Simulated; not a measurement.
Ca, configuration [Ne] 3s2 3p5.5 4s2 5s0.5 (fractional occupations, a model configuration). Method: scalar-relativistic Kohn-Sham, exchange-only LDA, spin-unpolarised, spherical densities, finite nucleus; Fermi nuclear charge, rms radius 3.4776 fm; computed with a radial shooting solver on a logarithmic mesh with Libxc functionals.

Local quantities along the radius. ELF = 1/(1 + alpha^2) is the electron localisation function; alpha = (tau - tau_W)/tau_unif compares the Pauli kinetic energy density with that of the uniform gas. tau is taken from the large components.

r (bohr),ELF,alpha
0.004202,1.000,0.01384
0.005011,1.000,0.01434
0.005927,1.000,0.01497
0.007011,1.000,0.01580
0.008361,1.000,0.01694
0.00989,1.000,0.01836
0.0117,1.000,0.02022
0.01395,0.999,0.02285
0.0165,0.999,0.02626
0.01968,0.999,0.03127
0.02328,0.999,0.03813
0.02754,0.998,0.04823
0.03284,0.996,0.06459
0.03884,0.992,0.08977
0.04595,0.983,0.1318
0.05479,0.958,0.2100
0.06481,0.893,0.3465
0.07729,0.731,0.6070
0.09143,0.493,1.014
0.1082,0.309,1.494
0.129,0.256,1.704
0.1526,0.334,1.413
0.1819,0.529,0.9441
0.2152,0.714,0.6323
0.2546,0.818,0.4716
0.3035,0.854,0.4142
0.3591,0.825,0.4606
0.4248,0.662,0.7140
0.5065,0.282,1.597
0.5992,0.114,2.794
0.7145,0.207,1.957
0.8452,0.594,0.8263
0.9998,0.830,0.4532
1.192,0.865,0.3958
1.41,0.799,0.5022
1.668,0.565,0.8780
1.989,0.210,1.942
2.353,0.105,2.926
2.806,0.236,1.800
3.319,0.718,0.6265
3.927,0.945,0.2401
4.682,0.879,0.3703
5.539,0.250,1.732
6.605,0.016,7.731
7.813,0.010,9.783
9.242,0.095,3.086
11.02,0.786,0.5220
13.04,0.992,0.08738
15.42,1.000,0.01433
18.39,1.000,0.002046
21.75,1.000,0.0002866
25.94,1.000,0.00003013
30.69,1.000,2.653e-06

On this mesh the ELF has minima near r = 0.13, 0.60, 2.4, 7.8 bohr, which separate the shells, and maxima near 0.30 (0.85), 1.2 (0.86), 3.9 (0.95).

Self-consistent cycle (total energy in hartree, residual of the potential): 1: -676.422242, 2e+00; 2: -676.533578, 9e-01; 3: -676.581266, 1e-01; 4: -676.582331, 7e-03; 5: -676.582323, 2e-03; 6: -676.582323, 6e-04; 7: -676.582323, 1e-04; 8: -676.582323, 4e-06; 9: -676.582323, 2e-06; 10: -676.582323, 1e-06; 11: -676.582323, 4e-07; 12: -676.582323, 2e-08; 13: -676.582323, 7e-10.

Timing: the run behind this took 0.08 s of wall time on one thread of Arm Neoverse V2. The host was shared with other jobs.
